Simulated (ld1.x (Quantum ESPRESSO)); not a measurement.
Fm (Z = 100): excitation energies, all-electron against TM

ld1.x (Quantum ESPRESSO) 7.5 input, shortened:

```
&input
   title='Fm', zed=100., rel=1, dft='PBE', iswitch=3,
   config='[Rn] 5f11 6d1 7s1 7p0'
 /
 &inputp
   pseudotype=2, tm=.true., lloc=-2, rcloc=2.75,
   nlcc=.false.
 /
3
6S  1  0   2.00   0.00  1.90  1.90  0.0
6P  2  1   6.00   0.00  1.80  1.80  0.0
6D  3  2   1.00   0.00  3.10  3.10  0.0
 &test
   configts(1)='6s2 6p6 6d1 7s1 7p0'
 /
```

Occupied shells without a wave of their own: 7s. They enter only through the test configuration that unscreens the potential.

Energies are relative to the spin-unpolarised reference configuration 6s2 6p6 6d1 7s1 7p0; without spin polarisation the order of configurations can differ from experiment. The frozen-core shift is the all-electron ΔE with the core orbitals held at their reference shape minus the fully relaxed ΔE.

```csv
valence configuration,charge,ΔE all-electron (eV),error AE − PS (meV),frozen-core shift (meV)
6s2 6p6 6d1 7s0 7p0,+2,13.593,+901,+24
6s2 6p6 6d0 7s0 7p0,+3,32.552,+1113,+187
6s2 6p6 6d1 7s1.5 7p0,+0.5,-4.504,-315,-0.6
6s2 6p5 6d1 7s2 7p0,+1,25.452,-1073,+272
6s2 6p6 6d0 7s2 7p1,0,-6.659,-749,-0.7
```

**Question.** What are ΔE and the potential's error for 6s2 6p6 6d2 7s0 7p0?

**Answer.** ΔE = 2.979 eV all-electron; the error (AE − PS) is +673 meV.

**Question.** What are ΔE and the potential's error for 6s2 6p6 6d1 7s2 7p0?

**Answer.** ΔE = -7.603 eV all-electron; the error (AE − PS) is -559 meV.

The 7s level has no wave, so the channel is fitted at the deeper level alone: the likely source of the large errors. A variational frozen-core shift is positive and of second order in the change. This column holds negative values, so the frozen-core run of ld1.x carries numerical noise or an error of first order here, and the column gives no more than the rough size of the effect.

The potential misses its own reference levels by up to 0.7 eV.

The calculation behind this took 3.7 s on one thread (processor not recorded).
